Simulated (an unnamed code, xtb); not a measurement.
Loss of C2H6: C2H6O2Si → SiO2 + C2H6

Species: C2H6O2Si `CO[Si]OC`, singlet; SiO2 (silicon dioxide molecule) `O=[Si]=O`, singlet; C2H6 (ethane) `CC`, singlet. 

Shapes, held fixed at every level: PBE0-D4/def2-TZVP. Flexible molecules stand in one conformer, not always the lowest. Programs: unnamed code, xtb 6.7.1. The zero-point and thermal change to 298 K, harmonic and unscaled (PBE0-D4/def2-TZVP), is -7.4 kJ/mol.

```csv
level,kind,ΔH(298 K) (kJ/mol),less CCSD(T)/CBS estimate,core time (sum over the molecules)
GFN1-xTB,semi-empirical,-22.8,-73.5,–
SPW92/def2-TZVPP,LDA,+91.4,+40.7,7.9 s
BHLYP-D4/def2-TZVPP,global hybrid,+98.7,+48.0,16 s
wB97X-V/def2-TZVPP,range-separated hybrid,+75.2,+24.5,38 s
B2PLYP/def2-TZVPP,double hybrid,+36.4,-14.3,31 s
MP2/def2-TZVPP,perturbation theory,+18.5,-32.2,–
CCSD(T)/def2-SVP,coupled cluster or CI,+69.8,+19.1,23 s
CCSD/def2-TZVPP,coupled cluster or CI,+64.8,+14.1,–
CCSD(T)/CBS estimate,coupled cluster or CI,+50.7,0.0,23 min
```

The highest level, CCSD(T)/CBS estimate, gives ΔH(298 K) = +50.7 kJ/mol; the levels span -22.8 to +98.7. They disagree on the sign: 8 of 9 are positive. GFN1-xTB strays far from the other rows. The column of differences is taken from that level and isn't an error. No measured value is set beside it here. The CBS estimate extrapolates MP2 from def2-TZVPP and def2-QZVPP and adds CCSD(T) − MP2 in the triple-zeta set, cores frozen. Core time is wall time times threads, on shared x86 and Arm servers, and rough.

Run times: PBE0-D4/def2-TZVP vibrational analysis in the unnamed code (3 runs, 3 to 11 atoms), 15 s to 2.4 min each on 2 to 4 threads. Some hosts were shared with other jobs. The unnamed code was a development build.
